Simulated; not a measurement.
Results of a calculation; reference values are marked as such.
All-electron atom: Rn12+ in [Xe] 4f14 5d6.

Level of theory: scalar-relativistic Kohn-Sham, PBE, spin-polarised, spherical densities, finite nucleus; open shells are filled with parallel spins first (spin-orbit coupling, left out, can overturn this in heavy ions); Fermi nuclear charge, rms radius 5.6915 fm (a radial shooting solver on a logarithmic mesh with Libxc functionals).

Energy parts (Ry):
| part | energy |
|---|---|
| total | -47009.4974 |
| kinetic | 53877.5161 |
| electron-nucleus | -116790.0448 |
| Hartree | 16727.2062 |
| exchange-correlation | -824.1749 |

Orbitals (lengths in bohr, moments of r in powers of bohr):
1s up: occ. 1; eigenvalue (Ry) -7258.897; <r^4> 2.784e-07
1s down: occ. 1; eigenvalue (Ry) -7258.897; <r^4> 2.784e-07
2s up: occ. 1; eigenvalue (Ry) -1334.585; <r^4> 0.00003935
2s down: occ. 1; eigenvalue (Ry) -1334.533; <r^4> 0.00003935
2p up: occ. 3; eigenvalue (Ry) -1134.523; <r^4> 0.00003375
2p down: occ. 3; eigenvalue (Ry) -1134.479; <r^4> 0.00003375
3s up: occ. 1; eigenvalue (Ry) -338.7824; <r^4> 0.001399
3s down: occ. 1; eigenvalue (Ry) -338.7606; <r^4> 0.001399
3p up: occ. 3; eigenvalue (Ry) -282.1770; <r^4> 0.001597
3p down: occ. 3; eigenvalue (Ry) -282.1529; <r^4> 0.001597
3d up: occ. 5; eigenvalue (Ry) -227.8422; <r^4> 0.001227
3d down: occ. 5; eigenvalue (Ry) -227.8028; <r^4> 0.001227
4s up: occ. 1; eigenvalue (Ry) -92.20973; <r^4> 0.02944
4s down: occ. 1; eigenvalue (Ry) -92.16084; <r^4> 0.02943
4p up: occ. 3; eigenvalue (Ry) -73.64379; <r^4> 0.03985
4p down: occ. 3; eigenvalue (Ry) -73.59811; <r^4> 0.03979
4d up: occ. 5; eigenvalue (Ry) -53.21870; <r^4> 0.05163
4d down: occ. 5; eigenvalue (Ry) -53.16470; <r^4> 0.05140
4f up: occ. 7; eigenvalue (Ry) -30.95415; <r^4> 0.06878
4f down: occ. 7; eigenvalue (Ry) -30.89037; <r^4> 0.06776
5s up: occ. 1; eigenvalue (Ry) -29.38930; <r^4> 0.5622
5s down: occ. 1; eigenvalue (Ry) -29.10982; <r^4> 0.5560
5p up: occ. 3; eigenvalue (Ry) -23.75520; <r^4> 0.8723
5p down: occ. 3; eigenvalue (Ry) -23.43156; <r^4> 0.8685
5d up: occ. 5; eigenvalue (Ry) -17.27333; <r^4> 1.613
5d down: occ. 1; eigenvalue (Ry) -16.93094; <r^4> 1.636

The highest occupied level is 5d down at -230.36 eV. Summed over all electrons, <r^2> = 18.68 bohr^2, which gives a Langevin (diamagnetic) susceptibility term of -14.8 x 10^-6 cm^3/mol.

The run behind this needed 0.28 s on one thread (processor not recorded).
